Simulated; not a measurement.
Stepwise reaction of `C[O][Y]([O]C)[O]C` with ammonia, as a gas-phase model of exchange steps in deposition or etching. ΔE in kJ/mol.

Program: an electronic-structure code. Geometries: PBE0-D4/def2-TZVP. ΔE: electronic, gas phase. CCSD(T)/CBS adds triple-zeta CCSD(T) − MP2 to the extrapolated MP2 energy (def2 sets, frozen cores). This one scheme is used for every species. DFT in def2-TZVPP. B3LYP here is the variant with VWN-RPA as its local correlation; programs differ in this. Elements past krypton have def2 core potentials. For Y outer-core shells are correlated without core-valence functions, which leaves a few kJ/mol of doubt a bond. Each species was taken in one conformer, which may not be the lowest.

| step | reaction | PBE-D4 | B3LYP-D4 | ωB97M-V | CCSD(T)/CBS |
| --- | --- | --- | --- | --- | --- |
| 1 | `C[O][Y]([O]C)[O]C` + NH₃ → `C[O][Y]([NH2])[O]C` + CH₃OH | 79.1 | 82.6 | 79.9 | 80.2 |
| 2 | `C[O][Y]([NH2])[O]C` + NH₃ → `C[O][Y]([NH2])[NH2]` + CH₃OH | 82.7 | 85.8 | 83.2 | 83.6 |

(1) Give the row of step 3, `C[O][Y]([NH2])[NH2]` + NH₃ → `[NH2][Y]([NH2])[NH2]` + CH₃OH. (Estimate.)

(2) By hand: ΔE of the 3 steps together at CCSD(T)/CBS.

Results:

(1) Computed: 
```tsv
step	reaction	PBE-D4	B3LYP-D4	ωB97M-V	CCSD(T)/CBS
3	`C[O][Y]([NH2])[NH2]` + NH₃ → `[NH2][Y]([NH2])[NH2]` + CH₃OH	81.2	85.1	83.2	83.6
```

(2) (80.2) + (83.6) + (83.6) = 247.4 kJ/mol, or 82.5 kJ/mol a step.

In ΔE the steps differ by no more than 3.4 kJ/mol. All are uphill at CCSD(T)/CBS. PBE-D4 differs from CCSD(T)/CBS by -2.4 to -0.9 kJ/mol a step. Isolated molecules leave out the surface, adducts and barriers. Largest T1 diagnostic: 0.014.

Wall-clock times of runs on species here (4 to 16 atoms): PBE0-D4/def2-TZVPP single point (6 runs), 0.46 to 8.5 s each on 2 to 4 threads, plus one NVIDIA H100 GPU for 2 of the runs; PBE0-D4/def2-TZVP vibrational analysis (5 runs), 7.5 s to 7 min each on 2 to 4 threads, plus one NVIDIA H100 GPU for one of the runs. They ran on various AMD EPYC and Arm Neoverse processors (where recorded). Some hosts and some GPUs were shared with other jobs. The program was a development build.
